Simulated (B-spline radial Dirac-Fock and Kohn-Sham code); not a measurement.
**Form factor and incoherent scattering function of Cf⁸⁰⁺**

System: californium as Cf⁸⁰⁺ in the configuration [Ne] 3s2 3p6.

Input file task.json (cfg lists n, l and occupation; rrms is the nuclear radius in fm):

```json
{"items": [{
  "Z": 98,
  "q": 80,
  "cfg": [[1, 0, 2], [2, 0, 2], [2, 1, 6], [3, 0, 2], [3, 1, 6]],
  "A": 251,
  "rrms": 5.8435,
  "do": ["scatter"],
  "s": [0.0, 0.05, 0.1, 0.15, 0.2, 0.25, 0.3, 0.35, 0.4, 0.45, 0.5, 0.6, 0.7, 0.8, 0.9, 1.0, 1.1, 1.2, 1.4, 1.6, 1.8, 2.0, 2.5, 3.0, 3.5, 4.0, 5.0, 6.0],
  "pz": [0, 0.1, 0.15, 0.21, 0.31, 0.46, 0.67, 0.98, 1.4, 2.1, 3.1, 4.5, 6.6, 9.6, 14.0, 21.0, 30.0, 44.0, 64.0, 94.0, 140.0],
  "hv_scatter": [2000, 8047.8, 10000, 17479.3, 30000, 50000, 500000, 1000000]
}]}
```

Command: `python xray_run.py task.json out`

The computed values come from a radial B-spline solver: configuration-average Dirac-Fock orbitals. f₀ is the Fourier transform of the spherical electron density, S the Waller-Hartree incoherent function, and s = sin θ/λ. The electron scattering factor follows from the Mott-Bethe formula f_e = 0.023934 Å⁻¹·(Z − f₀)/s².

```
s (Å⁻¹)      f₀       S  f_e (Å)
      0  18.000   0.000        –
   0.05  17.997   0.004  765.919
    0.1  17.987   0.015  191.503
   0.15  17.971   0.033   85.130
    0.2  17.948   0.059   47.899
   0.25  17.919   0.092   30.667
    0.3  17.883   0.132   21.306
   0.35  17.841   0.180   15.661
    0.4  17.793   0.234   11.998
   0.45  17.739   0.295    9.486
    0.5  17.678   0.362    7.690
    0.6  17.540   0.516    5.349
    0.7  17.378   0.693    3.938
    0.8  17.195   0.892    3.022
    0.9  16.991   1.111    2.394
      1  16.768   1.347    1.944
    1.1  16.527   1.599    1.612
    1.2  16.269   1.863    1.358
    1.4  15.712   2.423    1.005
    1.6  15.108   3.008    0.775
    1.8  14.472   3.604    0.617
      2  13.816   4.198    0.504
    2.5  12.171   5.623    0.329
      3  10.639   6.905    0.232
    3.5   9.318   8.025    0.173
      4   8.244   8.990    0.134
      5   6.764  10.518    0.087
      6   5.862  11.645    0.061
```

f₀ starts at the number of electrons, 18, and has fallen to half at s ≈ 3.65 Å⁻¹. The sum of ⟨r²⟩ over the electrons is 0.1771 bohr². For an ion f_e diverges as s goes to zero, because of the net charge.
